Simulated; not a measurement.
The numbers below are computed, except where a source is named.
Mo4+, 38 electrons, occupied as [Kr] 4d2.

Code: a radial shooting solver on a logarithmic mesh with Libxc functionals. Model: Dirac Kohn-Sham, OLYP, spin-unpolarised, spherical densities, point nucleus; open shells fill j = l - 1/2 first.

Energy parts (hartree):
| part | energy |
|---|---|
| total | -4047.61729 |
| kinetic | 4197.40769 |
| electron-nucleus | -9711.89784 |
| Hartree | 1590.86163 |
| exchange-correlation | -123.98878 |

Orbitals (lengths in bohr, moments of r in powers of bohr; <r^-3> diverges for s and p1/2; r(max) is where P^2 peaks):
orbital,occ.,eigenvalue (hartree),<1/r>,<r^-3>,r(max),<r^4>
1s1/2,2,-729.8448,43.54,-,0.02287,7.212e-06
2s1/2,2,-104.7245,9.913,-,0.1297,0.001333
2p1/2,2,-96.49830,9.888,-,0.1009,0.0008855
2p3/2,4,-92.58353,9.416,2396,0.1048,0.0009913
3s1/2,2,-19.33470,3.395,-,0.3837,0.06844
3p1/2,2,-16.20432,3.294,-,0.3708,0.07083
3p3/2,4,-15.55774,3.180,401.1,0.3802,0.07781
3d3/2,4,-10.03196,2.994,58.68,0.3203,0.08078
3d5/2,6,-9.90905,2.965,55.95,0.3231,0.08328
4s1/2,2,-4.09761,1.257,-,0.9835,2.635
4p1/2,2,-3.18573,1.148,-,1.043,3.761
4p3/2,4,-3.08758,1.118,61.16,1.066,4.096
4d3/2,2,-1.71204,0.8692,5.871,1.264,11.94
4d5/2,0,-1.70001,0.8627,5.592,1.272,12.26
5s1/2,0,-1.35664,0.5067,-,2.410,76.04
5p1/2,0,-1.12507,0.4509,-,2.713,117.0
5p3/2,0,-1.10786,0.4434,10.81,2.758,123.5

The highest occupied level is 4d3/2 at -46.587 eV. The density falls to 0.001 e/bohr^3 at r = 3.04 bohr. For comparison, the ionisation energy in NIST's Atomic Spectra Database is 54.42 eV (semi-empirical). In exact Kohn-Sham theory the highest level is minus the ionisation energy, but local and semilocal functionals leave it too shallow, through self-interaction and a potential that decays too fast; potentials with the right tail come closer.

Beside tabulated values, note that spin-unpolarised runs miss the spin-polarisation part of the exchange energy of open shells.

Time and hardware: the calculation behind this took 0.17 s (wall time) on one thread of Arm Neoverse N1. The host was shared with other jobs, which can slow a run.
